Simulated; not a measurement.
Calculated with an electronic-structure code (gas phase, PBE0-D4/def2-TZVP geometries, no zero-point term in ΔE). CBS: MP2 limit from def2 TZ/QZ plus the TZ coupled-cluster correction, frozen cores. This one scheme is used for every species. DFT in def2-TZVPP. One conformer a species, not always the lowest.

`CO[SiH2]CCl` + CH₃SH → `CO[SiH2]SC` + `CCl`  (ligand exchange at the Si–C bond)

`CO[SiH2]CCl`:

Z-matrix (Å, degrees):
```
C
O 1 1.411
H 1 1.096 2 111.6
H 1 1.092 2 108.2 3 119.5
H 1 1.093 2 110.8 3 -121.0
Si 2 1.634 1 125.6 3 35.5
C 6 1.880 2 112.5 1 78.7
H 6 1.488 2 110.7 1 -41.9
H 6 1.484 2 106.5 1 -163.3
Cl 7 1.789 6 110.0 2 -64.6
H 7 1.091 6 111.9 2 54.7
H 7 1.092 6 111.5 2 176.2
```

CH₃SH:

Cartesian coordinates in Å:
```
C 0.151 -0.224 -0.410
S -0.740 -0.099 1.156
H -0.210 0.504 -1.135
H -0.049 -1.225 -0.794
H 1.226 -0.115 -0.269
H -0.378 1.158 1.453
```

`CO[SiH2]SC`:

Cartesian coordinates in Å:
```
C -0.110 0.188 2.121
O -0.978 0.155 1.009
Si -0.721 1.033 -0.352
S 1.102 0.559 -1.325
C 0.751 -1.165 -1.787
H 0.909 -0.100 1.839
H -0.077 1.186 2.571
H -0.483 -0.517 2.864
H -1.881 0.713 -1.216
H -0.609 2.485 -0.055
H 1.629 -1.537 -2.314
H -0.111 -1.220 -2.450
H 0.579 -1.779 -0.904
```

`CCl`:

Cartesian coordinates in Å:
```
C -0.051 -0.136 0.013
Cl 0.563 1.520 -0.140
H -1.005 -0.107 0.532
H 0.669 -0.723 0.579
H -0.176 -0.554 -0.984
```

```csv
level,ΔE (kJ/mol)
B97M-V,-77.6
HF/def2-SVP,-68.7
```

What does CCSD(T)/CBS give? (An estimate is asked.)

The calculation gave: -74.2 kJ/mol. The listed levels differ from it by -3.4, 5.5 kJ/mol.

Largest T1 diagnostic among the species: 0.011.

At CCSD(T), def2-SVP lies +6.1 kJ/mol from the extrapolated value and def2-TZVPP +2.4 kJ/mol. Leaving LDA and LC-ωPBE aside and taking each functional with its dispersion term where it has one, the values, not all of them listed here, spread over 7.2 kJ/mol, from revPBE-D4 to CAM-B3LYP-D4. LDA lies +3.3 kJ/mol from PBE without D4.

CCSD(T)/CBS has its own doubt, a few kJ/mol and more with outer-core shells, so smaller differences from it don't rank the levels.

Wall times of runs on species here (5 to 13 atoms): revPBE-D4/def2-TZVPP single point (4 runs), 0.3 to 11 s each on 2 to 4 threads, plus one NVIDIA H100 GPU for one of the runs; PBE0-D4/def2-TZVP vibrational analysis (4 runs), 7.5 s to 2.7 min each on 2 to 4 threads, plus one NVIDIA H100 GPU for one of the runs. They ran on various AMD EPYC, Arm Neoverse and Intel Xeon processors (where recorded). Some hosts and some GPUs were shared, so the times are rough. The program was a development build.
